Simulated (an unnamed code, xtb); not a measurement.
# CH7KN2Si: which of two structures lies lower

We compare I, a singlet given by its coordinates, with II, a singlet given by its coordinates. Both are isolated molecules in the gas phase, relaxed with B3LYP/6-31G*.

I (Å):

```yaml
atoms:
  - { symbol: C, position_ang: [0.5598, 3.2361, 0.3842] }
  - { symbol: K, position_ang: [-0.3796, 3.0150, 3.3658] }
  - { symbol: N, position_ang: [-1.7421, 2.0719, -1.0803] }
  - { symbol: N, position_ang: [-1.2262, 1.4186, 1.7699] }
  - { symbol: Si, position_ang: [-0.6022, 1.7115, 0.2210] }
  - { symbol: H, position_ang: [1.4078, 3.0651, 1.0684] }
  - { symbol: H, position_ang: [0.0201, 4.1449, 0.6997] }
  - { symbol: H, position_ang: [0.9947, 3.4723, -0.5934] }
  - { symbol: H, position_ang: [0.2725, 0.6642, -0.4313] }
  - { symbol: H, position_ang: [-2.6803, 2.3337, -0.7936] }
  - { symbol: H, position_ang: [-1.7951, 1.3999, -1.8387] }
  - { symbol: H, position_ang: [-1.8375, 0.6027, 1.8124] }
```

Close contacts (Å): C1–K2 3.13, C1–Si5 1.92, K2–N4 2.41, K2–Si5 3.41, N3–Si5 1.77, N4–Si5 1.70, C1–H6 1.10, C1–H7 1.10, C1–H8 1.10, N3–H10 1.02, N3–H11 1.01, N4–H12 1.02, Si5–H9 1.51.

II (Å):

```yaml
atoms:
  - { symbol: C, position_ang: [-1.2120, 0.5336, 2.4059] }
  - { symbol: K, position_ang: [-1.8832, 2.8092, 0.7973] }
  - { symbol: N, position_ang: [-0.2675, 3.1757, 3.0709] }
  - { symbol: N, position_ang: [0.7750, 1.8882, 0.8149] }
  - { symbol: Si, position_ang: [0.2658, 1.5417, 2.5136] }
  - { symbol: H, position_ang: [-0.8533, 3.1015, 3.9032] }
  - { symbol: H, position_ang: [0.4962, 3.8069, 3.3122] }
  - { symbol: H, position_ang: [1.5489, 1.2610, 3.2664] }
  - { symbol: H, position_ang: [0.8264, 1.0275, 0.2691] }
  - { symbol: H, position_ang: [1.6878, 2.3355, 0.7332] }
  - { symbol: H, position_ang: [-1.7510, 0.3852, 3.3498] }
  - { symbol: H, position_ang: [-1.0855, -0.4362, 1.9090] }
```

Close contacts (Å): C1–K2 2.87, C1–Si5 1.79, K2–N3 2.81, K2–N4 2.81, K2–Si5 3.03, N3–Si5 1.81, N4–Si5 1.81, C1–H11 1.10, C1–H12 1.10, N3–H6 1.02, N3–H7 1.02, N4–H9 1.02, N4–H10 1.02, Si5–H8 1.51.

Energies in hartree; the thermal terms are from B3LYP/6-31G* harmonic frequencies (ideal gas, rigid rotor, one conformer each, 298.15 K, 1 atm) and include the zero-point energy:

|  | I | II |
| --- | --- | --- |
| E, CCSD(T)/def2-SVP | −1039.420067 | −1039.412568 |
| E, MP2/def2-SVP | −1039.352754 | −1039.344932 |
| E, MP2/def2-TZVPP | −1039.985654 | −1039.972284 |
| zero-point energy | 0.085915 | 0.086394 |
| H(298 K) − E | 0.095463 | 0.095539 |
| G(298 K) − E | 0.052405 | 0.054281 |

Problem. Correct the CCSD(T) difference for the basis set by the MP2 change, then work out ΔE, ΔE₀, ΔH and ΔG for I → II in kcal/mol (1 Eh = 627.51 kcal/mol) and the equilibrium ratio [II]/[I].

Solution. 1. Differences II − I: CCSD(T) +0.007499, MP2 in the small set +0.007822, MP2 in the large set +0.013370 Eh.
2. ΔE = +0.007499 + (+0.013370 − (+0.007822)) = +0.013047 Eh = +8.19 kcal/mol.
3. ΔE₀ = ΔE + ΔZPE = +0.013047 + (+0.000479) Eh = +8.49 kcal/mol.
4. ΔH = ΔE + (+0.000076) Eh = +8.23 kcal/mol.
5. ΔG = ΔE + (+0.001876) Eh = +9.36 kcal/mol, so ΔS = (ΔH − ΔG)/T = −15.9 J/(mol K).
6. kT = 0.9442 mEh, so K = [II]/[I] = exp(−ΔG/kT) = exp(−15.81) ≈ 1.4 × 10^−7.

Structure I is favoured at this temperature. An error of 1 kcal/mol in ΔG would change K by a factor of 5.4. The basis-set step is large, which makes the value less sure. Mirror images and further conformers aren't counted.

Other levels gave ΔE = +8.7 (B3LYP/6-31G*); +6.8 (HF/def2-SVP); +4.9 (MP2/def2-SVP); +4.7 (CCSD(T)/def2-SVP) kcal/mol. The correlated steps freeze 13 core orbitals; the last core shell of K is correlated, in a basis made for valence electrons. Programs: unnamed code.

The unnamed code was a development build.
